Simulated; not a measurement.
Minus the highest occupied eigenvalue as an estimate of the ionisation energy, Gd60+ to Gd63+. The LB94 potential has the -1/r tail that LDA and GGA lack but no energy functional. All-electron calculation, scalar-relativistic Kohn-Sham, LB94 model potential, spin-polarised, spherical densities, finite nucleus; open shells are filled with parallel spins first (spin-orbit coupling, left out, can overturn this in heavy ions); Fermi nuclear charge, rms radius 5.1569 fm. Program: a radial shooting solver on a logarithmic mesh with Libxc functionals.

species,configuration,HOMO,-e(HOMO) (eV),<r> (bohr),"IE, NIST (eV)",kind
Gd60+,[He] 2s2,2s,13961.4,0.0888,13943,theory
Gd61+,[He] 2s1,2s up,14238.0,0.0884,14224.6,theory
Gd62+,[He],1s,57812,0.0218,57783.9,theory
Gd63+,1s1,1s up,58993,0.0216,59065.5,theory

Reference values: NIST Atomic Spectra Database (exp. = measured, semi-emp. = semi-empirical, theory = theoretical value adopted there).

Run times: 4 timed runs behind this took 0.03 to 0.07 s of wall time each, on one thread (processor not recorded).
